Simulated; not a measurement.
Species: the neon ion Ne+. Configuration: [He] 2s2 2p5.

Calculated with a radial shooting solver on a logarithmic mesh with Libxc functionals: scalar-relativistic Kohn-Sham, PW91, spin-polarised, spherical densities, point nucleus; open shells are filled with parallel spins first.

Energy parts (hartree):
| part | energy |
|---|---|
| total | -128.28218 |
| kinetic | 128.27632 |
| electron-nucleus | -303.52389 |
| Hartree | 58.88828 |
| exchange-correlation | -11.92289 |

Orbitals (lengths in bohr, moments of r in powers of bohr; <r^-3> diverges for s and p1/2; r(max) is where P^2 peaks):
orbital  occ.  eigenvalue (hartree)     <r>  <r^-3>  r(max)
1s up       1             -31.39469  0.1580       -  0.1026
1s down     1             -31.36128  0.1578       -  0.1026
2s up       1              -2.08097  0.8605       -  0.6703
2s down     1              -2.00779  0.8681       -  0.6733
2p up       3              -1.22476  0.8750   13.06  0.5997
2p down     2              -1.15051  0.8924   12.71  0.6054

The highest occupied level is 2p down at -31.307 eV. The density falls to 0.001 e/bohr^3 at r = 2.64 bohr. For comparison, the ionisation energy in NIST's Atomic Spectra Database is 40.963 eV (measured). In exact Kohn-Sham theory the highest level is minus the ionisation energy, but local and semilocal functionals leave it too shallow, through self-interaction and a potential that decays too fast; potentials with the right tail come closer. Spin moment in Bohr magnetons: 1. Summed over all electrons, <r^2> = 6.913 bohr^2, which gives a Langevin (diamagnetic) susceptibility term of -5.47 x 10^-6 cm^3/mol.

The calculation behind this took 0.1 s on one thread (processor not recorded).
